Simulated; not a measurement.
`N=CC([SiH3])Cl` + `[OH][Al]([Cl])[Br]` → `[SiH3][O][Al]([Cl])[Br]` + `N=CCCl`  (ligand exchange at the Si–C bond)

Computed with an electronic-structure code on PBE0-D4/def2-TZVP structures; ΔE is electronic, products minus reactants. CCSD(T)/CBS is the MP2 limit (def2-TZVPP, def2-QZVPP) plus CCSD(T) − MP2 in def2-TZVPP, frozen cores. DFT in def2-TZVPP. For Br outer-core shells are correlated without core-valence functions, which leaves a few kJ/mol of doubt a bond. Scalar relativity is left out up to krypton. Each species was taken in one conformer, which may not be the lowest.

Question: Is it downhill or uphill in electronic energy at CCSD(T)/CBS, and by how much? (An estimate is asked.)

Answer: Computed: Downhill: ΔE = -119.7 kJ/mol.

Question: What do these levels give: r2SCAN-D4, HF/def2-SVP, CCSD(T)/def2-SVP, MP2/def2-QZVPP, HF/CBS(def2), MP2/CBS(def2)? (Estimate.)

Answer: The calculation gave: r2SCAN-D4 -117.2, HF/def2-SVP -146.5, CCSD(T)/def2-SVP -118.3, MP2/def2-QZVPP -120.1, HF/CBS(def2) -152.1, MP2/CBS(def2) -119.1 kJ/mol.

Largest T1 diagnostic among the species: 0.012.

The D4 term adds +4.8 kJ/mol with B3LYP and +2.5 kJ/mol with PBE0; it sums over pairs of atoms, weighted by their polarisabilities, and B3LYP, whose exchange is more repulsive, gets the larger term. Leaving LDA and LC-ωPBE aside and taking each functional with its dispersion term where it has one, the values, not all of them listed here, spread over 33.2 kJ/mol, from BHLYP-D4 to revPBE-D4.

B3LYP here is the variant with VWN-RPA as its local correlation; programs differ in this.

Wall times of runs on species here (5 to 11 atoms): revPBE-D4/def2-TZVPP single point (4 runs), 0.85 to 3.7 s each; PBE0-D4/def2-TZVPP single point (4 runs), 1.4 to 6 s each; MP2/def2-QZVPP single point (4 runs), 7.5 to 29 s each; PBE0-D4/def2-TZVP vibrational analysis (4 runs), 59 s to 3.1 min each. They ran on 2 to 4 threads of various AMD EPYC and Arm Neoverse processors (where recorded). Some hosts were shared with other jobs. The program was a development build.
